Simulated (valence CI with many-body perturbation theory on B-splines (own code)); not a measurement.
## Mt⁹⁴⁺: calculated level list

Calculated by configuration interaction combined with many-body perturbation theory (CI+MBPT): five valence electrons over a frozen Dirac-Fock core [Ne], radial functions for each j: 11 s, 11 p, 10 d, 8 f, 5 g, 2 h, with the one-electron correlation potential Σ1, the two-electron term Σ2, the three-electron term Σ3, Breit, model QED; selected CI, second order for the rest, scaled by the run's own slope (own B-spline code, finite nucleus).

The last digits are not significant, and no measured levels were compared; by estimate large intervals hold to a few tenths of a per cent, small ones and those within an open d or f shell to about a per cent. Among the levels kept, up to 3900 cm⁻¹ of a level comes from second order outside the variational space, and about a tenth of that is noise between levels of different J, which matters for small intervals.

Levels 1 to 45 of 181, with energies above the lowest level, (3s^2 3p1/2^2 3p3/2) J=3/2. "Leading %" is the weight of the configuration and term that name the level; weights of strongly mixed levels are sums over their largest components and can fall short. In the jj column 3d3/2^4 stands for four electrons in 3d with j = 3/2.

```
No.  Configuration  Term    J  E (× 10³ cm⁻¹)  Leading %                      Leading jj      g     Second component
  1        3s2.3p3   2P°  3/2            0.00         50      3s^2 3p1/2^2 3p3/2 (100 %)  1.306     28 % 3s2.3p3 2D°
  2     3s2.3p2.3d    2D  3/2          3079.8         44      3s^2 3p1/2^2 3d3/2 (100 %)  0.765   32 % 3s2.3p2.3d 4F
  3     3s2.3p2.3d    2D  5/2          7145.9         37      3s^2 3p1/2^2 3d5/2 (100 %)  1.172   18 % 3s2.3p2.3d 4D
  4        3s2.3p3   4S°  3/2           20420         55      3s^2 3p1/2 3p3/2^2 (100 %)  1.439     44 % 3s2.3p3 2D°
  5        3s2.3p3   2D°  5/2           20548        100      3s^2 3p1/2 3p3/2^2 (100 %)  1.165                     
  6        3s2.3p3   2P°  1/2           20765        100      3s^2 3p1/2 3p3/2^2 (100 %)  0.616                     
  7         3s.3p4    4P  5/2           23088         62       3s 3p1/2^2 3p3/2^2 (92 %)  1.408       30 % 3s.3p4 2D
  8     3s2.3p2.3d    4F  3/2           23338         24   3s^2 3p1/2 3p3/2 3d3/2 (64 %)  1.064   20 % 3s2.3p2.3d 2P
  9     3s2.3p2.3d    4F  5/2           23427         47   3s^2 3p1/2 3p3/2 3d3/2 (97 %)  0.956   41 % 3s2.3p2.3d 2F
 10     3s2.3p2.3d    4D  1/2           23446         40   3s^2 3p1/2 3p3/2 3d3/2 (60 %)  0.983       26 % 3s.3p4 2S
 11     3s2.3p2.3d    4D  1/2           23515         39   3s^2 3p1/2 3p3/2 3d3/2 (63 %)  1.125       24 % 3s.3p4 2S
 12     3s2.3p2.3d    2D  3/2           23530         23   3s^2 3p1/2 3p3/2 3d3/2 (74 %)  0.945   22 % 3s2.3p2.3d 4D
 13     3s2.3p2.3d    2G  7/2           23567         58  3s^2 3p1/2 3p3/2 3d3/2 (100 %)  0.981   25 % 3s2.3p2.3d 2F
 14     3s2.3p2.3d    2D  5/2           24038         37   3s^2 3p1/2 3p3/2 3d3/2 (95 %)  1.120   24 % 3s2.3p2.3d 2F
 15     3s2.3p2.3d    2P  1/2           24248         31   3s^2 3p1/2 3p3/2 3d3/2 (77 %)  1.665   25 % 3s2.3p2.3d 4P
 16     3s2.3p2.3d    2D  3/2           24315         22   3s^2 3p1/2 3p3/2 3d3/2 (61 %)  1.178       21 % 3s.3p4 2P
 17      3s.3p3.3d   4D°  5/2           26123         28   3s 3p1/2^2 3p3/2 3d3/2 (97 %)  1.207   15 % 3s.3p3.3d 6D°
 18      3s.3p3.3d   4D°  3/2           26142         29   3s 3p1/2^2 3p3/2 3d3/2 (97 %)  1.172   17 % 3s.3p3.3d 6D°
 19      3s.3p3.3d   4P°  1/2           26191         47   3s 3p1/2^2 3p3/2 3d3/2 (99 %)  2.200   23 % 3s.3p3.3d 6D°
 20      3s.3p3.3d   2F°  7/2           26275         28   3s 3p1/2^2 3p3/2 3d3/2 (99 %)  1.180   21 % 3s.3p3.3d 4F°
 21      3s.3p3.3d   2D°  3/2           26463         19   3s 3p1/2^2 3p3/2 3d3/2 (79 %)  1.010   11 % 3s.3p3.3d 4D°
 22     3s2.3p.3d2   4G°  5/2           26469         32       3s^2 3p1/2 3d3/2^2 (64 %)  0.787  24 % 3s2.3p.3d2 2F°
 23      3s.3p3.3d   4D°  1/2           26636         35   3s 3p1/2^2 3p3/2 3d3/2 (77 %)  0.531   25 % 3s.3p3.3d 2P°
 24      3s.3p3.3d   2F°  5/2           26843         20   3s 3p1/2^2 3p3/2 3d3/2 (66 %)  0.863  17 % 3s2.3p.3d2 4G°
 25     3s2.3p2.3d    4D  7/2           27315         48  3s^2 3p1/2 3p3/2 3d5/2 (100 %)  1.286   36 % 3s2.3p2.3d 4F
 26     3s2.3p.3d2   2P°  1/2           27367         39       3s^2 3p1/2 3d3/2^2 (77 %)  0.617  27 % 3s2.3p.3d2 4D°
 27     3s2.3p.3d2   2D°  3/2           27457         33       3s^2 3p1/2 3d3/2^2 (76 %)  0.804  24 % 3s2.3p.3d2 4F°
 28     3s2.3p2.3d    2G  9/2           27462         66  3s^2 3p1/2 3p3/2 3d5/2 (100 %)  1.154   34 % 3s2.3p2.3d 4F
 29     3s2.3p2.3d    2P  3/2           27501         48  3s^2 3p1/2 3p3/2 3d5/2 (100 %)  1.296   22 % 3s2.3p2.3d 4P
 30     3s2.3p2.3d    2F  5/2           27547         41  3s^2 3p1/2 3p3/2 3d5/2 (100 %)  1.079   24 % 3s2.3p2.3d 2D
 31     3s2.3p2.3d    4P  5/2           27736         42   3s^2 3p1/2 3p3/2 3d5/2 (99 %)  1.282   38 % 3s2.3p2.3d 2D
 32     3s2.3p2.3d    2F  7/2           27795         70  3s^2 3p1/2 3p3/2 3d5/2 (100 %)  1.119   17 % 3s2.3p2.3d 4F
 33     3s2.3p2.3d    2D  3/2           27919         59  3s^2 3p1/2 3p3/2 3d5/2 (100 %)  0.921   23 % 3s2.3p2.3d 2P
 34     3s2.3p2.3d    2P  1/2           27945         54   3s^2 3p1/2 3p3/2 3d5/2 (99 %)  1.213   39 % 3s2.3p2.3d 2S
 35     3s.3p2.3d2    4F  3/2           29298         44      3s 3p1/2^2 3d3/2^2 (100 %)  0.501   22 % 3s.3p2.3d2 6G
 36     3s.3p2.3d2    4F  5/2           29440         21      3s 3p1/2^2 3d3/2^2 (100 %)  1.014   11 % 3s.3p2.3d2 2F
 37     3s.3p2.3d2    4P  1/2           29740         42       3s 3p1/2^2 3d3/2^2 (99 %)  2.047   18 % 3s.3p2.3d2 2P
 38      3s.3p3.3d   4F°  9/2           29974         52   3s 3p1/2^2 3p3/2 3d5/2 (99 %)  1.305   24 % 3s.3p3.3d 6D°
 39      3s.3p3.3d   2D°  5/2           30222         29   3s 3p1/2^2 3p3/2 3d5/2 (96 %)  1.333   21 % 3s.3p3.3d 4D°
 40      3s.3p3.3d   4D°  7/2           30313         33   3s 3p1/2^2 3p3/2 3d5/2 (94 %)  1.254   26 % 3s.3p3.3d 2F°
 41      3s.3p3.3d   2D°  3/2           30378         35   3s 3p1/2^2 3p3/2 3d5/2 (92 %)  1.094   15 % 3s.3p3.3d 4D°
 42      3s.3p3.3d   2F°  7/2           30466         24   3s 3p1/2^2 3p3/2 3d5/2 (75 %)  1.140   16 % 3s.3p3.3d 4D°
 43     3s2.3p.3d2   4F°  5/2           30576         26   3s^2 3p1/2 3d3/2 3d5/2 (76 %)  1.072  16 % 3s2.3p.3d2 4D°
 44     3s2.3p.3d2   4G°  7/2           30591         44   3s^2 3p1/2 3d3/2 3d5/2 (90 %)  1.020  14 % 3s2.3p.3d2 2G°
 45      3s.3p3.3d   2P°  1/2           30663         31   3s 3p1/2^2 3p3/2 3d5/2 (78 %)  0.958   18 % 3s.3p3.3d 4D°
```

The ionisation energy to 3s2.3p2 3P_0 of the next ion comes out as 15139 eV (NIST: 15100 ± 400 eV (theoretical)). All 181 levels together are meant to be complete up to 52990 × 10³ cm⁻¹.

Cost: the run behind this took 2.1 min (wall time) on one thread of Intel Xeon Platinum 8488C (Sapphire Rapids). The host was shared with other jobs, which can slow a run.
